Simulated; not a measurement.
Program: an electronic-structure code. Geometries: PBE0-D4/def2-TZVP. ΔE: electronic, gas phase. CCSD(T)/CBS is the MP2 limit (def2-TZVPP, def2-QZVPP) plus CCSD(T) − MP2 in def2-TZVPP, frozen cores. Functionals use def2-TZVPP. Elements past krypton have def2 core potentials. For Sn outer-core shells are correlated without core-valence functions, which leaves a few kJ/mol of doubt a bond. One conformer a species, not always the lowest.

`O[CH2][SnH2][SH]` + `[CH3][Al]([CH3])[CH2]F` → `F[CH2][SnH2][SH]` + `[CH3][Al]([CH3])[CH2]O`  (redistribution)

```csv
level,ΔE (kJ/mol)
ωB97X-V,13.2
SCS-MP2/def2-QZVPP,14.2
```

What does CCSD(T)/CBS give? (Estimate.)

The calculation gave: +15.6 kJ/mol. The listed levels differ from it by -2.4, -1.4 kJ/mol.

Largest T1 diagnostic among the species: 0.012.

In def2-TZVPP, CCSD(T) changes the Hartree–Fock value by +4.9 kJ/mol (the triples alone add +1.2 kJ/mol) and MP2 changes it by +6.6 kJ/mol.

CCSD(T)/CBS has its own doubt, a few kJ/mol and more with outer-core shells, so smaller differences from it don't rank the levels.

Wall-clock times of runs on species here (9 to 14 atoms): PBE0-D4/def2-TZVPP single point (4 runs), 2.4 to 4.2 s each; CCSD(T)/def2-TZVPP single point (4 runs), 2.1 to 3.4 min each. They ran on 4 threads of Arm Neoverse V2 or Intel Xeon Platinum 8259CL. The hosts were shared with other jobs. The program was a development build.
